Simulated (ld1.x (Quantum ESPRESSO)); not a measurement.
**Scattering properties, PAW potential for carbon (C)**

C, PAW, made with ld1.x (Quantum ESPRESSO) 7.5 (LDA (PZ), scalar-relativistic). Core [He], reference 2s2 2p2. Waves: 2s (bound): rcut 0.85, rcutus 1.00 bohr; 2s channel at -0.4 Ry: rcut 0.85, rcutus 1.00 bohr; 2p (bound): rcut 1.50, rcutus 2.05 bohr; 2p channel at 1.8 Ry: rcut 1.50, rcutus 2.05 bohr; 3d channel at 0.25 Ry: rcut 1.70, rcutus 2.05 bohr; 3d channel at 1.35 Ry: rcut 1.70, rcutus 2.05 bohr. Local part: all-electron potential smoothed inside 1.10 bohr (lloc = -1). Core correction: a·sin(br)/r model core, default radius (ld1.x builds one for every PAW set, though the input has nlcc=.false.). Augmentation charge: PSQ, inside the norm-conserving radii.

The phase is arctan(r·u′/u) with u = r·R(r), unwrapped; energies in Ry, scanned from -3 to 5 Ry. A pole is an energy at which the radial function vanishes at the test radius. The pseudo phase is shifted by a multiple of π to meet the all-electron one at the reference energy, and phase errors are pseudo minus all-electron; the curves can meet again beyond the range given. Levels narrower than the energy grid can be missing from the lists of poles.

Problem. For each channel, where are the poles, and over which energies does the pseudopotential scatter like the atom?

Solution.

```
channel  radius (bohr)  reference energy (Ry)  poles, all-electron  poles, pseudo  unbroken range about the reference energy with phases within 0.05 rad  phase error 1 Ry above the reference energy (rad)
      s           2.26                  -1.00                -0.32          -0.32                                                        the whole range                                             -0.000
      p           2.26                  -0.40                 0.29     0.27, 3.54                                                              below 2.3                                             -0.008
      d           2.26                   0.25                 4.22           4.19                                                        the whole range                                             +0.000
```

The ghost test of this file was not conclusive. Its overlap operator is not positive definite in a basis up to 400 Ry (lowest eigenvalue p -0.14, d -2.06), so the file is unfit for use: the generalised eigenproblem breaks down once the basis is large enough, and its test numbers describe a broken file.

Phases in the d channel:

| E (Ry) | all-electron | pseudo |
| --- | --- | --- |
| -3.00 | 1.341 | 1.340 |
| -2.52 | 1.325 | 1.325 |
| -2.04 | 1.305 | 1.305 |
| -1.56 | 1.281 | 1.281 |
| -1.08 | 1.249 | 1.248 |
| -0.60 | 1.204 | 1.204 |
| -0.12 | 1.139 | 1.139 |
| 0.36 | 1.033 | 1.033 |
| 0.84 | 0.833 | 0.833 |
| 1.32 | 0.386 | 0.386 |
| 1.80 | -0.441 | -0.441 |
| 2.28 | -1.030 | -1.030 |
| 2.76 | -1.290 | -1.291 |
| 3.24 | -1.424 | -1.425 |
| 3.72 | -1.508 | -1.510 |
| 4.20 | -1.569 | -1.572 |
| 4.68 | -1.620 | -1.624 |

Run time: the calculation behind this needed 2.3 s on one thread (processor not recorded).
